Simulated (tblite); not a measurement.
Parent: `[CH3:1][NH:2][SiH2:3][n:4]1[cH:5][n:6][cH:7][c:8]1[F:9]` with C1–N2–Si3–N4 -178°, N2–Si3–N4–C5 64°, C4H8FN3Si.

Structures optimised with GFN2-xTB, isolated species. One conformer each, not checked by frequencies here.

```tsv
coordinate of the parent	value
C1–N2	1.444 Å
N2–Si3	1.708 Å
Si3–N4	1.761 Å
N4–C5	1.363 Å
C5–N6	1.297 Å
N6–C7	1.365 Å
C7–C8	1.358 Å
C8–F9	1.336 Å
N4–C8	1.362 Å
C1–N2–Si3	123.7°
N2–Si3–N4	103.7°
Si3–N4–C5	128.4°
Si3–N4–C8	128.0°
C5–N4–C8	103.5°
N4–C5–N6	113.5°
C5–N6–C7	105.9°
N6–C7–C8	108.0°
C7–C8–F9	130.6°
N4–C8–C7	109.1°
N4–C8–F9	120.3°
```

**Question.** How does the shared frame change in `[CH3:1][NH:2][SiH2:3][n:4]1[cH:5][n:6][cH:7][c:8]1[SiH2:9][F:10]` with C1–N2–Si3–N4 -173°, N2–Si3–N4–C5 27°, C7–C8–Si9–F10 -125°, C4H10FN3Si2? Atoms pair as C1 = C1, N2 = N2, Si3 = Si3, N4 = N4, C5 = C5, N6 = N6, C7 = C7, C8 = C8 (parent first).

**Answer.** 
```json
{"parent": "C1–N2", "relative": "C1–N2", "value in the relative": "1.444 Å", "change": "0.000"}
{"parent": "N2–Si3", "relative": "N2–Si3", "value in the relative": "1.712 Å", "change": "+0.004"}
{"parent": "Si3–N4", "relative": "Si3–N4", "value in the relative": "1.755 Å", "change": "-0.006"}
{"parent": "N4–C5", "relative": "N4–C5", "value in the relative": "1.358 Å", "change": "-0.005"}
{"parent": "C5–N6", "relative": "C5–N6", "value in the relative": "1.301 Å", "change": "+0.004"}
{"parent": "N6–C7", "relative": "N6–C7", "value in the relative": "1.356 Å", "change": "-0.009"}
{"parent": "C7–C8", "relative": "C7–C8", "value in the relative": "1.374 Å", "change": "+0.016"}
{"parent": "N4–C8", "relative": "N4–C8", "value in the relative": "1.382 Å", "change": "+0.020"}
{"parent": "C1–N2–Si3", "relative": "C1–N2–Si3", "value in the relative": "122.5°", "change": "-1.2"}
{"parent": "N2–Si3–N4", "relative": "N2–Si3–N4", "value in the relative": "103.4°", "change": "-0.3"}
{"parent": "Si3–N4–C5", "relative": "Si3–N4–C5", "value in the relative": "126.2°", "change": "-2.2"}
{"parent": "Si3–N4–C8", "relative": "Si3–N4–C8", "value in the relative": "128.3°", "change": "+0.3"}
{"parent": "C5–N4–C8", "relative": "C5–N4–C8", "value in the relative": "105.4°", "change": "+1.9"}
{"parent": "N4–C5–N6", "relative": "N4–C5–N6", "value in the relative": "113.4°", "change": "-0.1"}
{"parent": "C5–N6–C7", "relative": "C5–N6–C7", "value in the relative": "105.0°", "change": "-0.9"}
{"parent": "N6–C7–C8", "relative": "N6–C7–C8", "value in the relative": "110.8°", "change": "+2.8"}
{"parent": "N4–C8–C7", "relative": "N4–C8–C7", "value in the relative": "105.4°", "change": "-3.7"}
```

Of the parent's bonds, N4–C8 changes most (+0.020 Å). Bonds of the relative outside the shared frame: C8–Si9 1.857, Si9–F10 1.617 Å. Point group C1 → C1.

These are computed values.

Cost: of two timed runs behind this (GFN2-xTB geometry optimisation; inputs of 17 to 20 atoms), the shorter needed 0.81 s of wall time and the longer 1 s, on one thread of Arm Neoverse V1 or Arm Neoverse V2. The hosts were shared with other jobs, which can slow a run.
